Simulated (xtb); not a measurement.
Relaxation of H9Si4 (intended: SMILES [SiH3][SiH][SiH2][SiH3]; flat 2D drawing taken as the geometry). Method: GFN2-xTB (xtb 6.7.1).

```bash
xtb start.xyz --gfn 2 --chrg 0 --uhf 1 --ohess vtight --cycles 600 --iterations 500
```

```xyz
13

Si     0.622631    -2.319372     1.924452
Si    -0.943520    -0.798088     1.181093
Si    -0.396530     0.698788    -0.486160
Si     0.150455     2.195737    -2.153480
H      1.617865    -3.286019     2.396758
H     -0.357498    -2.861911     2.879168
H      1.600232    -1.778191     0.972157
H     -2.304005    -0.782370     1.775911
H     -1.756957     1.270254    -0.419352
H      0.966604     0.126177    -0.553093
H      0.497200     3.144650    -3.210395
H      1.501323     1.628183    -2.219720
H     -1.197796     2.762090    -2.087272
```

Output:

```
   -------------------------------------------------
          |                Calculation Setup                |
           -------------------------------------------------

          program call               : xtb start.xyz --gfn 2 --chrg 0 --uhf 1 --ohess vtight --cycles 600 --iterations 500
          coordinate file            : start.xyz


           -------------------------------------------------
          |                 G F N 2 - x T B                 |
           -------------------------------------------------

        Reference                      10.1021/acs.jctc.8b01176
      * Hamiltonian:
        H0-scaling (s, p, d)           1.850000    2.230000    2.230000
        zeta-weighting                 0.500000
      * Dispersion:
        s8                             2.700000
        a1                             0.520000
        a2                             5.000000
        s9                             5.000000
      * Repulsion:
        kExp                           1.500000    1.000000
        rExp                           1.000000
      * Coulomb:
        alpha                          2.000000
        third order                    shell-resolved
        anisotropic                    true
        a3                             3.000000
        a5                             4.000000
        cn-shift                       1.200000
        cn-exp                         4.000000
        max-rad                        5.000000


          ...................................................
          :                      SETUP                      :
          :.................................................:
          :  # basis functions                  49          :
          :  # atomic orbitals                  45          :
          :  # shells                           21          :
          :  # electrons                        25          :
          :  max. iterations                   500          :
          :  Hamiltonian                  GFN2-xTB          :
          :  restarted?                      false          :
          :  GBSA solvation                  false          :
          :  PC potential                    false          :
          :  electronic temp.          300.0000000     K    :
          :  accuracy                    1.0000000          :
          :  -> integral cutoff          0.2500000E+02      :
          :  -> integral neglect         0.1000000E-07      :
          :  -> SCF convergence          0.1000000E-05 Eh   :
          :  -> wf. convergence          0.1000000E-03 e    :
          :  Broyden damping             0.4000000          :
          :  net charge                          0          :
          :  unpaired electrons                  1          :
          ...................................................

 iter      E             dE          RMSdq      gap      omega  full diag
   1    -11.1894777 -0.111895E+02  0.147E+01    0.56       0.0  T
   2    -11.3190242 -0.129546E+00  0.107E+01    0.56       1.0  T
   3    -10.2425178  0.107651E+01  0.804E+00    0.09       1.0  T
   4     -9.9836814  0.258836E+00  0.796E+00    1.31       1.0  T
   5    -11.3418101 -0.135813E+01  0.607E+00    0.49       1.0  T
   6    -11.3539687 -0.121586E-01  0.349E+00    0.58       1.0  T
   7    -11.3536224  0.346337E-03  0.360E+00    0.59       1.0  T
   8    -11.3543881 -0.765753E-03  0.177E+00    0.64       1.0  T
   9    -11.3573769 -0.298872E-02  0.300E-01    0.58       1.0  T
  10    -11.3579464 -0.569504E-03  0.403E-01    0.58       1.0  T
  11    -11.3579287  0.177080E-04  0.268E-01    0.58       1.0  T
  12    -11.3579657 -0.370412E-04  0.675E-02    0.58       1.0  T
  13    -11.3579717 -0.597892E-05  0.568E-02    0.58       1.0  T
  14    -11.3579780 -0.630782E-05  0.371E-02    0.58       1.0  T
  15    -11.3579834 -0.537453E-05  0.194E-02    0.58       1.4  T
  16    -11.3579836 -0.210197E-06  0.128E-02    0.58       2.2  T
  17    -11.3579835  0.497068E-07  0.853E-03    0.58       3.3  T
  18    -11.3579837 -0.183168E-06  0.460E-03    0.58       6.0  T
  19    -11.3579837 -0.306808E-07  0.205E-03    0.58      13.5  T
  20    -11.3579837 -0.114416E-08  0.281E-04    0.58      98.5  T
  21    -11.3579837  0.174012E-09  0.397E-04    0.58      69.8  T

   *** convergence criteria satisfied after 21 iterations ***

         #    Occupation            Energy/Eh            Energy/eV
      -------------------------------------------------------------
         1        2.0000           -0.7334662             -19.9586
       ...           ...                  ...                  ...
         7        2.0000           -0.3975869             -10.8189
         8        2.0000           -0.3889959             -10.5851
         9        2.0000           -0.3804346             -10.3522
        10        2.0000           -0.3500712              -9.5259
        11        2.0000           -0.3015692              -8.2061
[...]
                xx          xy          yy          xz          yz          zz
 q only:        4.113      -0.329      -0.261      -1.842       3.409      -3.852
  q+dip:        3.375       0.440       0.330      -1.519       1.947      -3.705
   full:        4.246       0.722      -0.566      -1.615       3.185      -3.680

           -------------------------------------------------
          |                Geometry Summary                 |
           -------------------------------------------------

      molecular mass/u    :      121.4134616
   center of mass at/Å    :        0.0620661      -0.0860336      -0.0188143
  moments of inertia/u·Å² :        0.5145093E+02   0.6650955E+03   0.6986467E+03
rotational constants/cm⁻¹ :        0.3276448E+00   0.2534618E-01   0.2412898E-01

 * 12 selected distances

     #   Z          #   Z                                           value/Å
     1  14 Si       2  14 Si                                      2.2959421
     2  14 Si       3  14 Si                                      2.3033900
     3  14 Si       4  14 Si                                      2.3117870 (max)
     1  14 Si       5   1 H                                       1.4684800
     1  14 Si       6   1 H                                       1.4711962
     1  14 Si       7   1 H                                       1.4677479
     2  14 Si       8   1 H                                       1.4808809
     3  14 Si       9   1 H                                       1.4801674
     3  14 Si      10   1 H                                       1.4770527
     4  14 Si      11   1 H                                       1.4643397 (min)
     4  14 Si      12   1 H                                       1.4652618
     4  14 Si      13   1 H                                       1.4647828

 * 2 distinct bonds (by element types)

   Z      Z             #   av. dist./Å        max./Å        min./Å
   1 H   14 Si          9     1.4711010     1.4808809     1.4643397
  14 Si  14 Si          3     2.3037064     2.3117870     2.2959421

           -------------------------------------------------
          |               Frequency Printout                |
           -------------------------------------------------
 projected vibrational frequencies (cm⁻¹)
eigval :       -0.00    -0.00    -0.00     0.00     0.00     0.00
eigval :        7.89    25.45    54.62    57.52   108.35   280.40
eigval :      326.60   371.13   394.06   421.20   441.07   458.84
eigval :      472.18   534.23   551.77   565.53   655.87   777.34
eigval :      790.02   809.52   815.53   829.43   844.16   854.57
eigval :     2060.25  2070.07  2110.80  2163.56  2196.78  2206.26
eigval :     2229.90  2236.83  2240.73
 reduced masses (amu)
   1: 19.83   2: 25.31   3: 24.91   4: 25.73   5: 23.16   6: 23.91   7: 16.99   8:  6.23
   9:  4.85  10: 23.34  11: 24.66  12:  4.22  13:  4.41  14: 18.38  15:  4.36  16:  4.97
  17:  5.79  18: 10.46  19: 24.86  20: 21.96  21:  4.09  22:  4.22  23:  4.94  24:  3.27
  25:  3.19  26:  2.06  27:  1.85  28:  1.81  29:  1.82  30:  2.06  31:  1.85  32:  1.92
  33:  1.79  34:  1.99  35:  1.88  36:  1.64  37:  2.05  38:  1.95  39:  1.56
 IR intensities (km·mol⁻¹)
   1:  0.06   2:  0.01   3:  0.00   4:  0.01   5:  0.02   6:  0.02   7:  0.06   8:  0.08
   9:  0.36  10:  0.94  11:  0.22  12: 12.36  13: 22.93  14:  4.33  15: 60.76  16: 79.75
  17:  0.65  18: 12.72  19:  1.61  20: 20.08  21: 10.46  22:******  23:168.31  24:******
  25: 72.08  26:149.79  27:120.27  28:128.82  29: 54.25  30:255.00  31:220.35  32:279.56
  33:285.61  34:366.44  35:329.26  36:243.53  37:425.06  38:411.05  39:188.76
 Raman intensities (Ä⁴*amu⁻¹)
   1:  0.00   2:  0.00   3:  0.00   4:  0.00   5:  0.00   6:  0.00   7:  0.00   8:  0.00
   9:  0.00  10:  0.00  11:  0.00  12:  0.00  13:  0.00  14:  0.00  15:  0.00  16:  0.00
Molecule has no symmetry elements
It seems to be the C1 point group
  17:  0.00  18:  0.00  19:  0.00  20:  0.00  21:  0.00  22:  0.00  23:  0.00  24:  0.00
  25:  0.00  26:  0.00  27:  0.00  28:  0.00  29:  0.00  30:  0.00  31:  0.00  32:  0.00
  33:  0.00  34:  0.00  35:  0.00  36:  0.00  37:  0.00  38:  0.00  39:  0.00
 output can be read by thermo (or use thermo option).
 writing <g98.out> molden fake output.
 recommended (thermochemical) frequency scaling factor: 1.0
           -------------------------------------------------
          |             Thermodynamic Functions             |
           -------------------------------------------------

c1  symmetry found (for desy threshold:  0.10E+00) used in thermo

          ...................................................
          :                      SETUP                      :
          :.................................................:
          :  # frequencies                          33      :
          :  # imaginary freq.                       0      :
          :  linear?                             false      :
          :  only rotor calc.                    false      :
          :  symmetry                               c1      :
          :  rotational number                       1      :
          :  scaling factor                  1.0000000      :
          :  rotor cutoff                   50.0000000 cm⁻¹ :
          :  imag. cutoff                  -20.0000000 cm⁻¹ :
          :.................................................:

    mode    ω/cm⁻¹     T·S(HO)/kcal·mol⁻¹    T·S(FR)/kcal·mol⁻¹   T·S(vib)
   ------------------------------------------------------------------------
       1      7.89    -2.52923 (  0.06%)    -1.60238 ( 99.94%)    -1.60295
       2     25.45    -1.83536 (  6.29%)    -1.25619 ( 93.71%)    -1.29262
       3     54.62    -1.38419 ( 58.75%)    -1.03016 ( 41.25%)    -1.23816
       4     57.52    -1.35377 ( 63.65%)    -1.01487 ( 36.35%)    -1.23059
       5    108.35    -0.98340 ( 95.66%)    -0.82737 (  4.34%)    -0.97663
       6    280.40    -0.45654 ( 99.90%)    -0.54574 (  0.10%)    -0.45663
   ------------------------------------------------------------------------

   temp. (K)  partition function   enthalpy   heat capacity  entropy
                                   cal/mol     cal/K/mol   cal/K/mol   J/K/mol
 298.15  VIB  0.593E+05             4986.678     27.699     32.713
         ROT  0.374E+06              888.752      2.981     28.479
         INT  0.221E+11             5875.430     30.680     61.192
         TR   0.129E+28             1481.254      4.968     40.278
         TOT                        7356.6843    35.6485   101.4702   424.5512

       T/K    H(0)-H(T)+PV         H(T)/Eh          T*S/Eh         G(T)/Eh
   ------------------------------------------------------------------------
    298.15    0.117236E-01    0.822612E-01    0.482118E-01    0.340495E-01
   ------------------------------------------------------------------------

         :::::::::::::::::::::::::::::::::::::::::::::::::::::
         ::                  THERMODYNAMIC                  ::
         :::::::::::::::::::::::::::::::::::::::::::::::::::::
         :: total free energy         -11.386079436091 Eh   ::
         ::.................................................::
         :: total energy              -11.420128893870 Eh   ::
         :: zero point energy           0.070537593426 Eh   ::
         :: G(RRHO) w/o ZPVE           -0.036488135646 Eh   ::
         :: G(RRHO) contrib.            0.034049457779 Eh   ::
         :::::::::::::::::::::::::::::::::::::::::::::::::::::

optimized geometry written to: xtbopt.xyz


           -------------------------------------------------
          | TOTAL ENERGY              -11.420128893870 Eh   |
          | TOTAL ENTHALPY            -11.337867677848 Eh   |
          | TOTAL FREE ENERGY         -11.386079436091 Eh   |
          | GRADIENT NORM               0.000488491616 Eh/α |
          | HOMO-LUMO GAP               1.823833427620 eV   |
           -------------------------------------------------
```

xtb reports convergence, with a small residual gradient norm of 0.00049 Eh/bohr. The flat start relaxed to a non-planar C1 structure with the intended bonds and no imaginary frequencies.
